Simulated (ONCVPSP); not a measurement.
## LDA (Perdew-Wang 92) ONCV dataset for Fe, scalar-relativistic all-electron reference.

The input file (ONCVPSP 4.0.1):

```
# ATOM AND REFERENCE CONFIGURATION
# atsym  z   nc   nv     iexc    psfile
  Fe 26.00    5    2  -001012      upf
#
#   n    l    f
    1    0    2.00
    2    0    2.00
    2    1    6.00
    3    0    2.00
    3    1    6.00
    3    2    6.00
    4    0    2.00
#
# PSEUDOPOTENTIAL AND OPTIMIZATION
# lmax
    2
#
#   l,   rc,      ep,       ncon, nbas, qcut
    0    2.60    0.00    3    6    3.10
    1    2.35    0.02    4    8    3.60
    2    1.40    0.00    4    9    9.40
#
# LOCAL POTENTIAL
# lloc, lpopt,  rc(5),   dvloc0
    4    5    1.25    3.00
#
# VANDERBILT-KLEINMAN-BYLANDER PROJECTORs
# l, nproj, debl
    0    1    2.00
    1    1    1.20
    2    2    0.70
#
# MODEL CORE CHARGE
# icmod, fcfact, rcfact
    1    0.60    0.00
#
# LOG DERIVATIVE ANALYSIS
# epsh1, epsh2, depsh
   -2.00    5.00    0.02
#
# OUTPUT GRID
# rlmax, drl
    6.00    0.01
#
# TEST CONFIGURATIONS
# ncnf
    4
# nvcnf
#   n    l    f
    2
    3    2    6.00
    4    0    1.00
#
    2
    3    2    6.00
    4    0    0.00
#
    2
    3    2    5.00
    4    0    0.00
#
    2
    3    2    7.00
    4    0    0.00
#
```

Command:

```bash
oncvpsp.x < Fe.dat > Fe.out
```

The program printed (shortened: citation, most of the input echo, consistency checks and plot data are left out):

```
ONCVPSP  (Optimized Norm-Conservinng Vanderbilt PSeudopotential)
scalar-relativistic version 4.0.1

#   n    l    f        energy (Ha)
    1    0    2.00    -2.5663032E+02
    2    0    2.00    -3.0056922E+01
    2    1    6.00    -2.5650628E+01
    3    0    2.00    -3.4365997E+00
    3    1    6.00    -2.2023869E+00
    3    2    6.00    -2.8490252E-01
    4    0    2.00    -2.0146417E-01

Reference configufation results
  iterations    28
  all-electron total energy (Ha)   -1.27018906D+03

Begin loop to  construct optimized pseudo wave functions
and semi-local pseudopoentials for all angular momenta

Calculating optimized projector #   1

 for l=   0

    Fraction of norm inside rc  0.430355
    Optimizing pswf for qcut=   3.09 a_B^-1,  ecut=   4.78 Ha
    Residual kinetic energy error=  1.00D-04 Ha

    Energy error per electron        Cutoff
         Ha          eV             Ha
         0.01000     0.27211        2.15
         0.00100     0.02721        3.55
         0.00010     0.00272        5.30
         0.00001     0.00027       14.03

WARNING wellstate: moderately localized bound state found for n= 4 l=  1
WARNING scattering state with energy  0.05000000
WARNING will be used for the first projector

   Wellstate for l =  1  n =  4
     eigenvalue =   0.0500
     asymptotic potential =   0.5500
     half-point radius =  4.4335

Calculating optimized projector #   1

 for l=   1

    Fraction of norm inside rc  0.281377
    Optimizing pswf for qcut=   3.60 a_B^-1,  ecut=   6.48 Ha
    Residual kinetic energy error=  2.91D-05 Ha

    Energy error per electron        Cutoff
         Ha          eV             Ha
         0.01000     0.27211        1.09
         0.00100     0.02721        3.70
         0.00010     0.00272        5.57
         0.00001     0.00027        9.03

   Wellstate for l =  2  n =  4
     eigenvalue =   0.4151
     asymptotic potential =   0.9151
     half-point radius =  4.9954

Calculating optimized projector #   1

 for l=   2

    Fraction of norm inside rc  0.737995
    Optimizing pswf for qcut=   9.40 a_B^-1,  ecut=  44.15 Ha
    Residual kinetic energy error=  2.63D-04 Ha

    Energy error per electron        Cutoff
         Ha          eV             Ha
         0.01000     0.27211       34.63
         0.00100     0.02721       40.55
         0.00010     0.00272       77.03
         0.00001     0.00027      159.68

Calculating optimized projector #   2

 for l=   2

    Fraction of norm inside rc  0.076861
    Optimizing pswf for qcut=   9.40 a_B^-1,  ecut=  44.15 Ha
    Residual kinetic energy error=  8.18D-05 Ha

    Energy error per electron        Cutoff
         Ha          eV             Ha
         0.01000     0.27211       30.28
         0.00100     0.02721       37.80
         0.00010     0.00272       43.67
         0.00001     0.00027       76.99

Construct Vanderbilt / Kleinmman-Bylander projectors

B matrix Hermiticity error, ll=   2
   1   2    5.6836E-05

  Orthonormal projector coefficients -1.0619E+01 -3.5357E+00

Model core correction analysis
  based on d2Exc/dn_idn_j

d2excae - all-electron derivatives

   -2.475092D-02   -6.068816D-03
   -6.068182D-03   -1.136547D-02

d2excps - pseudofunction derivatives with no core correction

   -4.921112D-02   -7.810584D-03
   -7.810135D-03   -1.210055D-02

rms 2nd derivative error    1.229746E-02

Polynomial model core charge

d2excps - pseudofunction derivatives with core correction

   -3.120669D-02   -6.239634D-03
   -6.239042D-03   -1.117314D-02

rms 2nd derivative error    3.231577E-03

Pseudoatom total energy  -20.953578

Diagnostic tests using Vanderbilt-Kleinman-Bylander pseudopotentials
  1 or more projectors used as specified by nproj input data

   l    rcore       rmatch      e in        delta e   norm test  slope test

   0   2.6002109   2.6791590  -0.2014642   0.0000103   1.0000322   1.0002599

   1   2.3628758   2.4346178   0.0500000   0.0000012   1.0000006   1.0000006

   2   1.4041599   1.4467932  -0.2849025  -0.0000039   1.0001041   1.0001105
   2   1.4041599   1.4467932   0.4150975  -0.0000011   1.0001984   1.0001984

 Testing for bound ghosts
   n   l    E NL Schr. Eq   E Basis Diag.   E Cutoff

       0                       -0.281377     11.23  WARNING - GHOST(-)
   1   0       -0.201454       -0.199698     11.23

   2   1       -0.052686       -0.029291     39.43

   3   2       -0.284906       -0.280709    224.80

 Testing for highly-localized positive-energy ghosts
       l    <radius>/rc     E Basis Diag.   E Cutoff

Test configuration 0

   n   l     f        eae           eps        diff
   1   0  2.0000 -256.63032263
   2   0  2.0000  -30.05692186
   2   1  6.0000  -25.65062819
   3   0  2.0000   -3.43659968
   3   1  6.0000   -2.20238692
   3   2  6.0000   -0.28490252   -0.28490639   -3.87D-06
   4   0  2.0000   -0.20146417   -0.20145389    1.03D-05

    Total energies and differences
      AE_ref= -1.27018906D+03  AE_tst= -1.27018906D+03  dif=  0.00D+00
      PS_ref= -2.09535783D+01  PS_tst= -2.09535783D+01  dif= -3.55D-15
      PSP excitation error=  3.55D-15

Test configuration 1

psatom: WARNING lschvkbb convergence error n,l,iter=   1   0  30
ea(ii),et,emin,emax -3.352683E-01 -3.407687E-01 -3.407687E-01 -3.407687E-01
run_config: WARNING for fully non-local PS atom, stg. 1
 WARNING no output for configuration 2

Test configuration 2

psatom: WARNING lschvkbb convergence error n,l,iter=   1   0  16
ea(ii),et,emin,emax -3.256357E-01 -3.363538E-01 -3.363538E-01 -3.363538E-01
run_config: WARNING for fully non-local PS atom, stg. 1
 WARNING no output for configuration 3

Test configuration 3

psatom: WARNING lschvkbb convergence error n,l,iter=   1   0   7
ea(ii),et,emin,emax -2.538195E-01 -2.738748E-01 -2.738748E-01 -2.738748E-01
run_config: WARNING for fully non-local PS atom, stg. 1
 WARNING no output for configuration 4

Test configuration 4

psatom: WARNING lschvkbb convergence error n,l,iter=   3   2  14
ea(ii),et,emin,emax -2.858833E-01 -2.572949E-01 -2.572949E-01 -2.572949E-01
run_config: WARNING for fully non-local PS atom, stg. 1
 WARNING no output for configuration 5
```

Note: ghosts flagged at negative energy: s at -7.7 eV; no localised positive-energy state flagged. A true bound ghost makes a file unfit for plane-wave use.

The run took about 2.5 s on one core of a shared server CPU.
